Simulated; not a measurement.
Reactions of `CO[B]([AlH2])[SiH3]`.

Program: an electronic-structure code. Geometries: PBE0-D4/def2-TZVP. ΔE: electronic, gas phase. CBS: MP2 limit from def2 TZ/QZ plus the TZ coupled-cluster correction, frozen cores. This one scheme is used for every species. Double bonds are as drawn, so ΔE can hold a change between cis and trans. DFT in def2-TZVPP. Each species was taken in one conformer, which may not be the lowest. Close contacts that the SMILES don't draw, and that count in the energies: Al···S 2.52 Å in `C[SiH](S)[SiH2][AlH2]`; Al···F 2.08 Å in `C=C(F)[SiH2][O][AlH2]`; S···Al 2.54 Å in `[AlH2][O]CS`.

```
                                                                               reaction  MP2/CBS(def2) (kJ/mol)  ωB97M-V (kJ/mol)  CCSD(T)/CBS(def2) (kJ/mol)
`CO[B]([AlH2])[SiH3]` + `C[SiH](S)[SiH2]Cl` → `C[SiH](S)[SiH2][AlH2]` + `COB([SiH3])Cl`                    -104              -102                        -100
                           `CO[B]([AlH2])[SiH3]` + `BNC` → `CN[BH][AlH2]` + `COB[SiH3]`                      -7                -5                          -7
          `CO[B]([AlH2])[SiH3]` + `F/C=C(\F)Cl` → `COB([SiH3])Cl` + `F/C=[C](\F)[AlH2]`                    -241              -230                        -230
              `CO[B]([AlH2])[SiH3]` + `C=CC(C)=S` → `CO[B](C)[AlH2]` + `C=CC([SiH3])=S`                     -43               -38                         -37
             `CO[B]([AlH2])[SiH3]` + `NC#C[SiH3]` → `[AlH2][NH]C#C[SiH3]` + `COB[SiH3]`                    -162              -150                        -151
              `CO[B]([AlH2])[SiH3]` + `CC(O)(O)O` → `OC(O)(O)[SiH3]` + `CO[B](C)[AlH2]`                     -20               -20                         -14
              `CO[B]([AlH2])[SiH3]` + `CS[SiH2]S` → `[SiH3]S[SiH2]S` + `CO[B](C)[AlH2]`                    -144              -137                        -134
        `CO[B]([AlH2])[SiH3]` + `C=C(F)[SiH2]O` → `C=C(F)[SiH2][O][AlH2]` + `COB[SiH3]`                    -235              -227                        -227
                            `CO[B]([AlH2])[SiH3]` + `OCS` → `[AlH2][O]CS` + `COB[SiH3]`                    -216              -209                        -206
                               `CO[B]([AlH2])[SiH3]` + H₂S → `[AlH2][SH]` + `COB[SiH3]`                    -172              -163                        -162
```

Largest T1 diagnostic: 0.017, for `C=CC([SiH3])=S`.

Wall times of runs on species here (3 to 14 atoms): PBE0-D4/def2-TZVPP single point (24 runs), 0.25 to 6 s each; B97M-V/def2-TZVPP single point (13 runs), 0.55 to 15 s each; wB97M-V/def2-TZVPP single point (24 runs), 0.7 to 25 s each; PBE0-D4/def2-TZVP relaxation (24 runs), 0.6 to 73 s each; PBE0-D4/def2-TZVP vibrational analysis (13 runs), 2.9 s to 4.5 min each; CCSD(T)/def2-TZVPP single point (24 runs), 0.3 s to 14 min each. They ran on 2 to 4 threads of various AMD EPYC, Arm Neoverse and Intel Xeon processors (where recorded). Some hosts were shared, and the program was a development build.
